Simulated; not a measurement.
The numbers below are computed, except where a source is named.
Exchange energies: the exact (Fock) value of the Kohn-Sham orbitals and density-functional approximations, as 100 (|E| - |E exact|)/|E exact|, negative where the magnitude is too small. Species: Cu [Ar] 3d10 4s1; Be+ [He] 2s1; Sr+ [Kr] 5s1; Cs4+ [Kr] 4d10 5s2 5p3; Si2+ [Ne] 3s2. Code: a radial shooting solver on a logarithmic mesh with Libxc functionals. Model: non-relativistic Kohn-Sham, exchange-only LDA, spin-polarised, spherical densities, point nucleus. Every spin shell is full or empty, so the densities are truly spherical. Functionals are evaluated on that one density, not self-consistently.

| functional | Cu | Be+ | Sr+ | Cs4+ | Si2+ |
|---|---|---|---|---|---|
| exact (hartree) | -65.4144 | -2.46753 | -101.656 | -182.766 | -19.6784 |
| LDA | -5.59 | -13.41 | -5.42 | -4.69 | -8.30 |
| B88 | +0.58 | -0.22 | +0.06 | +0.03 | +0.10 |
| revPBE | +0.31 | +0.15 | -0.24 | -0.29 | +0.03 |
| RPBE | +0.40 | +0.45 | -0.17 | -0.24 | +0.19 |
| OPTX | +1.14 | -0.06 | +0.92 | +1.33 | +0.04 |
| SOGGA | -2.26 | -5.74 | -2.50 | -2.21 | -3.59 |
| G96 | +0.80 | -0.04 | +0.33 | +0.36 | +0.15 |
| TPSS | +0.49 | +0.41 | -0.14 | -0.32 | +0.35 |
| SCAN | +0.61 | +0.01 | +0.24 | +0.14 | +0.29 |
| MS2 | +0.10 | +0.52 | -0.46 | -0.61 | +0.24 |
| Tao-Mo | -0.09 | +0.56 | -0.69 | -0.82 | +0.03 |

Timing: 5 timed runs behind this took 0.11 to 0.31 s of wall time each (median 0.26 s), on one thread (processor not recorded).
